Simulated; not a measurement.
Reactions of C2H7GaO3 (`C[O][Ga]([OH])[O]C`).

Isolated molecules relaxed with PBE0-D4/def2-TZVP; ΔE leaves out vibrations. CBS: MP2 limit from def2 TZ/QZ plus the TZ coupled-cluster correction, frozen cores. DFT in def2-TZVPP. def2 core potentials past Kr. For Br, Ga, Ge, Hf, Sn outer-core shells are correlated without core-valence functions, which leaves a few kJ/mol of doubt a bond. Scalar relativity is left out up to krypton. Each species was taken in one conformer, which may not be the lowest.

```tsv
reaction	CCSD(T)/CBS(def2) (eV)
`C[O][Ga]([OH])[O]C` + `ClC1O[SiH2]1` → `C[O][GaH][O]C` + `O[Si@@H]1O[C@@H]1Cl`	-0.71
`C[O][Ga]([OH])[O]C` + `[SiH3][CH2][SnH2][SH]` → `C[O][Ga]([OH])[CH2][SiH3]` + `C[O][SnH2][SH]`	0.15
`C[O][Ga]([OH])[O]C` + `[SH][Ge][SH]` → `C[O][Ga]([OH])[SH]` + `C[O][Ge][SH]`	-0.23
`C[O][Ga]([OH])[O]C` + `[CH3][AlH][Br]` → `C[CH2][AlH][Br]` + `C[O][Ga]([OH])[OH]`	?
`C[O][Ga]([OH])[O]C` + `[SH][GaH][SH]` → `C[O][Ga]([SH])[O]C` + `[OH][GaH][SH]`	?
`C[O][Ga]([OH])[O]C` + `C=C(C)C=O` → `C[O][GaH][OH]` + `C=C(C)C(=O)OC`	0.15
`C[O][Ga]([OH])[O]C` + `CCCC=O` → `C[O][GaH][OH]` + `CCCC(=O)OC`	?
`C[O][Ga]([OH])[O]C` + `[SH][Hf]([Cl])([Cl])[Cl]` → `C[O][Ga]([OH])[Cl]` + `C[O][Hf]([SH])([Cl])[Cl]`	-0.63
`C[O][Ga]([OH])[O]C` + `CC(C)(C)C[SiH3]` → `C[O][Ga]([OH])[CH2][SiH3]` + `COC(C)(C)C`	0.49
`C[O][Ga]([OH])[O]C` + `CC(=N)[SiH3]` → `CCC(=N)[SiH3]` + `C[O][Ga]([OH])[OH]`	-0.62
```

**Question.** Fill in the missing values. (Estimate.)

**Answer.** Computed: `C[O][Ga]([OH])[O]C` + `[CH3][AlH][Br]` → `C[CH2][AlH][Br]` + `C[O][Ga]([OH])[OH]`: -0.49 eV; `C[O][Ga]([OH])[O]C` + `[SH][GaH][SH]` → `C[O][Ga]([SH])[O]C` + `[OH][GaH][SH]`: -0.04 eV; `C[O][Ga]([OH])[O]C` + `CCCC=O` → `C[O][GaH][OH]` + `CCCC(=O)OC`: 0.00 eV.

Largest T1 diagnostic: 0.015, for `C[O][Ge][SH]`.

Wall times of runs on species here (5 to 20 atoms): PBE0-D4/def2-TZVPP single point (28 runs), 1.6 to 11 s each on 2 to 4 threads, plus one NVIDIA H100 GPU for 8 of the runs; PBE0-D4/def2-TZVP vibrational analysis (15 runs), 51 s to 4.3 min each on 2 to 4 threads, plus one NVIDIA H100 GPU for 3 of the runs. They ran on various AMD EPYC, Arm Neoverse and Intel Xeon processors (where recorded). Some hosts and some GPUs were shared, so the times are rough. The program was a development build.
